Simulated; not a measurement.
Results of a calculation; reference values are marked as such.
Numerical settings for neutral bohrium, [Rn] 5f14 6d5 7s2. Code: a radial shooting solver on a logarithmic mesh with Libxc functionals. Model: scalar-relativistic Kohn-Sham, LDA (Slater exchange, Perdew-Wang correlation), spin-unpolarised, spherical densities, finite nucleus; Fermi nuclear charge, rms radius 5.97 fm (estimated from 0.836 A^(1/3) + 0.57 fm). The defaults (mesh step 0.008 in ln r, mesh end at 40 bohr or more with all orbitals vanishing there, Anderson mixing 0.5 over 9 steps, residual threshold near 1e-9 with the energy settled to 1e-9 hartree or 1e-11 of itself, here a cap of 80 iterations) give E = -41460.238 hartree and 6d at -4.644 eV in 15 iterations. Run on one thread of a shared host, so times are rough (Intel(R) Xeon(R) Platinum 8488C): 0.2 s of CPU time, 0.2 s wall, 15 iterations on 2440 mesh points. Changes against that run (0 stands for a change within the tolerance of the run):

[
 {"setting": "mesh step in ln r 0.012", "iterations": "15", "converged": "yes", "E (mhartree)": "0", "e(6d) (meV)": "0", "CPU (s)": "0.14"},
 {"setting": "mesh step in ln r 0.12", "iterations": "2", "converged": "no", "E (mhartree)": "diverged", "e(6d) (meV)": "-", "CPU (s)": "0.01"},
 {"setting": "mesh step in ln r 0.08", "iterations": "4", "converged": "no", "E (mhartree)": "diverged", "e(6d) (meV)": "-", "CPU (s)": "0.02"},
 {"setting": "mesh end (bohr) 12", "iterations": "15", "converged": "yes", "E (mhartree)": "+0.0144", "e(6d) (meV)": "+1.73", "CPU (s)": "0.19"},
 {"setting": "mesh end (bohr) 5", "iterations": "14", "converged": "yes", "E (mhartree)": "+151", "e(6d) (meV)": "+2.76e+03", "CPU (s)": "0.18"},
 {"setting": "residual threshold 1e-13", "iterations": "23", "converged": "yes", "E (mhartree)": "0", "e(6d) (meV)": "0", "CPU (s)": "0.24"},
 {"setting": "residual threshold 0.1", "iterations": "10", "converged": "yes", "E (mhartree)": "0", "e(6d) (meV)": "-1.1", "CPU (s)": "0.15"},
 {"setting": "mixing 0.05", "iterations": "42", "converged": "yes", "E (mhartree)": "0", "e(6d) (meV)": "0", "CPU (s)": "0.49"},
 {"setting": "linear mixing, mixing 0.2", "iterations": "80", "converged": "no", "E (mhartree)": "0", "e(6d) (meV)": "0", "CPU (s)": "0.79"},
 {"setting": "linear mixing, mixing 0.05", "iterations": "80", "converged": "no", "E (mhartree)": "-89.5", "e(6d) (meV)": "-43.1", "CPU (s)": "0.97"},
 {"setting": "mixing history 3", "iterations": "19", "converged": "yes", "E (mhartree)": "0", "e(6d) (meV)": "0", "CPU (s)": "0.23"},
 {"setting": "iteration cap 5", "iterations": "5", "converged": "no", "E (mhartree)": "+1.09", "e(6d) (meV)": "-132", "CPU (s)": "0.09"}
]

Settings that end as converged yet miss the energy by more than 1 mhartree: mesh end (bohr) 5 (+0.151 hartree). A mesh that ends early acts as a hard wall.
